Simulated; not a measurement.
Species: No3.5+. Configuration: [Xe] 4f14 5d10 5f14 6p6 6s(up 0.25, down 0.25) (fractional occupations, a model configuration). Calculated with a radial shooting solver on a logarithmic mesh with Libxc functionals: scalar-relativistic Kohn-Sham, PBEsol, spin-polarised, spherical densities, finite nucleus; Fermi nuclear charge, rms radius 5.9 fm (estimated from 0.836 A^(1/3) + 0.57 fm).

Normalised radial functions P(r) = r R(r), r in bohr:

r	6p	5f
0.0007635	0.0023	0.0000
0.001018	0.0036	0.0000
0.001358	0.0056	0.0000
0.001826	0.0088	0.0000
0.002436	0.0137	0.0000
0.003249	0.0211	0.0000
0.004368	0.0326	0.0000
0.005825	0.0489	0.0000
0.007832	0.0724	0.0001
0.01045	0.1024	0.0003
0.01393	0.1375	0.0009
0.01873	0.1715	0.0025
0.02498	0.1869	0.0065
0.03359	0.1600	0.0168
0.0448	0.0696	0.0401
0.05975	-0.0797	0.0888
0.08033	-0.2254	0.1818
0.1071	-0.2333	0.3221
0.1429	-0.0262	0.4838
0.1921	0.2763	0.5783
0.2563	0.3198	0.4651
0.3445	-0.0628	0.0608
0.4595	-0.4757	-0.5011
0.6129	-0.3655	-0.9543
0.824	0.2883	-1.0786
1.099	0.8605	-0.8965
1.466	0.9489	-0.5939
1.971	0.6320	-0.3103
2.629	0.2702	-0.1266
3.534	0.0664	-0.0352
4.714	0.0087	-0.0062

6p: eigenvalue -61.921 eV, 4 radial nodes at r = 0.0517, 0.147, 0.332, 0.733 bohr, <r> = 1.49 bohr, 90 % of the charge inside 2.14 bohr. 5f: eigenvalue -43.991 eV, 1 radial node at r = 0.356 bohr, <r> = 1.00 bohr, 90 % of the charge inside 1.58 bohr.

Time and hardware: the calculation behind this needed 0.45 s of wall time on one thread (processor not recorded).
